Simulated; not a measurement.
Xe20+, 34 electrons, occupied as [Ar] 3d10 4s2 4p4 (the NIST ground configuration).

Method: Dirac Kohn-Sham, PBEsol, spin-unpolarised, spherical densities, finite nucleus; open shells are shared between the two j in proportion to 2j + 1; Fermi nuclear charge, rms radius 4.7859 fm; computed with a radial shooting solver on a logarithmic mesh with Libxc functionals.

Energy parts (eV):
part                       energy
total                 -198043.324
kinetic                210667.684
electron-nucleus      -462249.251
Hartree                 58008.770
exchange-correlation    -4470.527

Orbitals (lengths in bohr, moments of r in powers of bohr; <r^-3> diverges for s and p1/2; r(90%) holds 90 % of the orbital's charge):
[
 {"orbital": "1s1/2", "occ.": "2", "eigenvalue (eV)": "-34894.93", "<r^4>": "2.438e-06", "<1/r>": "58.09", "<r^-3>": "-", "r(90%)": "0.0480"},
 {"orbital": "2s1/2", "occ.": "2", "eigenvalue (eV)": "-5903.157", "<r^4>": "0.0004095", "<1/r>": "13.60", "<r^-3>": "-", "r(90%)": "0.177"},
 {"orbital": "2p1/2", "occ.": "2", "eigenvalue (eV)": "-5582.853", "<r^4>": "0.0002604", "<1/r>": "13.58", "<r^-3>": "-", "r(90%)": "0.158"},
 {"orbital": "2p3/2", "occ.": "4", "eigenvalue (eV)": "-5257.901", "<r^4>": "0.0003146", "<1/r>": "12.48", "<r^-3>": "5577", "r(90%)": "0.165"},
 {"orbital": "3s1/2", "occ.": "2", "eigenvalue (eV)": "-1626.974", "<r^4>": "0.01675", "<1/r>": "4.906", "<r^-3>": "-", "r(90%)": "0.446"},
 {"orbital": "3p1/2", "occ.": "2", "eigenvalue (eV)": "-1494.307", "<r^4>": "0.01572", "<1/r>": "4.823", "<r^-3>": "-", "r(90%)": "0.440"},
 {"orbital": "3p3/2", "occ.": "4", "eigenvalue (eV)": "-1431.147", "<r^4>": "0.01809", "<1/r>": "4.552", "<r^-3>": "1109", "r(90%)": "0.455"},
 {"orbital": "3d3/2", "occ.": "4", "eigenvalue (eV)": "-1199.570", "<r^4>": "0.01401", "<1/r>": "4.417", "<r^-3>": "180.0", "r(90%)": "0.429"},
 {"orbital": "3d5/2", "occ.": "6", "eigenvalue (eV)": "-1186.029", "<r^4>": "0.01463", "<1/r>": "4.348", "<r^-3>": "166.0", "r(90%)": "0.433"},
 {"orbital": "4s1/2", "occ.": "2", "eigenvalue (eV)": "-668.8764", "<r^4>": "0.3169", "<1/r>": "2.201", "<r^-3>": "-", "r(90%)": "0.923"},
 {"orbital": "4p1/2", "occ.": "1.33333", "eigenvalue (eV)": "-617.9026", "<r^4>": "0.3444", "<1/r>": "2.130", "<r^-3>": "-", "r(90%)": "0.945"},
 {"orbital": "4p3/2", "occ.": "2.66667", "eigenvalue (eV)": "-601.1606", "<r^4>": "0.3814", "<1/r>": "2.050", "<r^-3>": "297.9", "r(90%)": "0.969"}
]

The highest occupied level is 4p3/2 at -601.16 eV. Summed over all electrons, <r^2> = 4.835 bohr^2, which gives a Langevin (diamagnetic) susceptibility term of -3.83 x 10^-6 cm^3/mol. The density falls to 0.001 e/bohr^3 at r = 1.56 bohr. For comparison, the ionisation energy in NIST's Atomic Spectra Database is 616 eV (theoretical). In exact Kohn-Sham theory the highest level is minus the ionisation energy, but local and semilocal functionals leave it too shallow, through self-interaction and a potential that decays too fast; potentials with the right tail come closer. The electron density at the nucleus is 2.715e+05 e/bohr^3.

Beside tabulated values, note that spin-unpolarised runs miss the spin-polarisation part of the exchange energy of open shells.

The run behind this needed 0.1 s of wall time on one thread (processor not recorded).
